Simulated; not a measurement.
Dispersion coefficients C6 (hartree bohr^6) between ground-configuration atoms and ions, from the Casimir-Polder integral (3/pi) of alpha_A(iw) alpha_B(iw). All-electron calculation, scalar-relativistic Kohn-Sham, exchange-only LDA, spin-polarised, spherical densities, finite nucleus; open shells are filled with parallel spins first (spin-orbit coupling, left out, can overturn this in heavy ions); Fermi nuclear charge, rms radius of each element as measured or else 0.836 A^(1/3) + 0.57 fm. Program: a radial shooting solver on a logarithmic mesh with Libxc functionals. Response by self-consistent Sternheimer equations with the Hartree and adiabatic exchange-only LDA kernel, the relativistic mass of each level held fixed and spin-orbit coupling left out. For heavy and open-shell atoms this level of theory can miss by tens of per cent.

C6      Pa+   Pa2+   Pa3+   Pa4+   Pa5+   Pa6+
Pa+    1164
Pa2+  436.7  187.3
Pa3+  265.4  122.9  83.94
Pa4+  201.5  97.70  68.19  56.06
Pa5+  163.3  81.18  57.37  47.45  40.31
Pa6+  137.6  69.10  49.11  40.73  34.68  29.88

Static polarisabilities (bohr^3): Pa+ ([Rn] 5f2 7s2) 86.75, Pa2+ ([Rn] 5f2 6d1) 27.09, Pa3+ ([Rn] 5f2) 13.42, Pa4+ ([Rn] 5f1) 8.116, Pa5+ ([Rn]) 6.167, Pa6+ ([Hg] 6p5) 5.115. The combination rule 2 Ca Cb / ((alpha_b/alpha_a) Ca + (alpha_a/alpha_b) Cb) gives 53.59 for Pa5+-Pa3+, against 57.37 from the integral.

Run times: 6 timed runs behind this took 1.7 to 2.2 s of wall time each (median 1.9 s), on one thread (processor not recorded).
